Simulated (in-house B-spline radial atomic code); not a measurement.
**At4+: [Xe] 4f14 (5d3/2)3 (5d5/2)6 6s2 6p2 (with a hole in an inner shell)**

Computed with an all-electron radial atomic-structure program (B-spline basis): Dirac-Hartree-Fock, average of the jj configuration, Fermi nucleus of rms radius 5.53912 fm.

Z_r = [3n² - l(l+1)]/(2<r>); Z_e = n√(-2ε); the last column is Slater's effective charge. Values are occupation-weighted means over j. An effective charge above Z reflects the relativistic contraction of the inner shells.

```tsv
shell	electrons	ε (eV)	<r> (bohr)	Z_r	Z_e	Slater
1s	2	-96435	0.01529	98.11	84.19	84.70
2s	2	-17680	0.06356	94.40	72.10	80.85
2p	6	-15238	0.0582	85.91	66.93	80.85
3s	2	-4427.1	0.1651	81.79	54.12	73.75
3p	6	-3713.1	0.1671	74.81	49.56	73.75
3d	10	-2928.8	0.1529	68.66	44.02	63.85
4s	2	-1122.5	0.3628	66.14	36.33	57.25
4p	6	-881.7	0.3856	59.64	32.20	57.25
4d	10	-586.77	0.4054	51.81	26.27	45.85
4f	14	-273.25	0.4165	43.22	17.93	34.45
5s	2	-261.62	0.7927	47.30	21.93	27.35
5p	6	-187.92	0.8899	41.01	18.58	27.35
5d	9	-96.717	1.091	31.63	13.33	14.20
6s	2	-65.425	1.806	29.90	13.16	9.50
6p	2	-49.024	2.132	24.86	11.39	9.50
```

The least bound orbital is 6p3/2 at -47.41 eV, and it is also the most diffuse (<r> = 2.189 bohr). The part-filled 5d shell lies below the filled 6s shell in orbital energy.

For the 1s electron the small component carries 10.6 % of the norm, the zero-frequency Breit interaction raises the level by 388.3 eV, self-energy by 255.9 eV, and vacuum polarisation lowers it by 57.18 eV.

The run behind this took 1.6 s on one thread (processor not recorded).
